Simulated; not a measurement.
Program: an electronic-structure code.

Input file:

```yaml
crystal:
  periodic: [false, false, false]
  atoms:
    - { symbol: Si, position_ang: [0.035134, -0.092637, 0.229536] }
    - { symbol: "N", position_ang: [0.342211, 0.208048, 1.883365] }
    - { symbol: H, position_ang: [-0.143312, 0.830265, 2.619201] }
    - { symbol: H, position_ang: [1.463413, 0.085715, 2.066261] }
    - { symbol: O, position_ang: [1.483901, -0.094661, -0.544802] }
    - { symbol: Si, position_ang: [2.333111, -1.422404, -0.752044] }
    - { symbol: H, position_ang: [1.617593, -2.518463, -1.568904] }
    - { symbol: H, position_ang: [3.624682, -0.878929, -1.132435] }
    - { symbol: H, position_ang: [2.770245, -2.032792, 0.385794] }
    - { symbol: O, position_ang: [-0.765415, 1.154818, -0.488193] }
    - { symbol: C, position_ang: [-2.139, 1.322984, -0.664029] }
    - { symbol: H, position_ang: [-2.829482, 0.734788, 0.00115] }
    - { symbol: H, position_ang: [-2.552307, 2.421451, -0.466051] }
    - { symbol: H, position_ang: [-2.676736, 1.092255, -1.772621] }
    - { symbol: O, position_ang: [-0.338727, -1.654688, -0.501328] }
    - { symbol: C, position_ang: [-1.56119, -2.335887, -0.3462] }
    - { symbol: H, position_ang: [-1.749435, -2.92139, -1.240138] }
    - { symbol: H, position_ang: [-1.536638, -3.141646, 0.474558] }
    - { symbol: H, position_ang: [-2.372425, -1.689955, 0.097338] }
basis:
  gaussian: { orbitals: STO-3G }
hamiltonian:
  xc: pbe0
md:
  timestep: 0.5
  n_steps: 25
  ensemble: berendsen
  temperature: 500.0
  initial_velocities: maxwell_boltzmann
  seed: 540663
  friction: 0.01
```

Command:

```bash
$ dft run input.yaml --threads 1 --pin off --max-ram 2048MiB --backend cpu --events-out ev --progress --plain --runs-dir out
```

Q: What happens when this is run?

A: The input was rejected before any iteration.

```
Error: YAML parse error: error: line 30 column 13: unknown variant `berendsen`, expected one of nve, nve_milne, nvt_langevin, nvt_nose_hoover, npt_langevin
  --> <input>:30:13
   |
28 |   timestep: 0.5
29 |   n_steps: 25
30 |   ensemble: berendsen
   |             ^ unknown variant `berendsen`, expected one of nve, nve_milne, nvt_langevin, nvt_nose_hoover, npt_langevin
31 |   temperature: 500.0
32 |   initial_velocities: maxwell_boltzmann
```

Cost: the PBE0/STO-3G dynamics run behind this (19 atoms in its input) lasted 0.05 s of wall time on one thread of Intel Xeon at 2.5 GHz (Skylake/Cascade Lake). The host was shared, and the program was a development build.
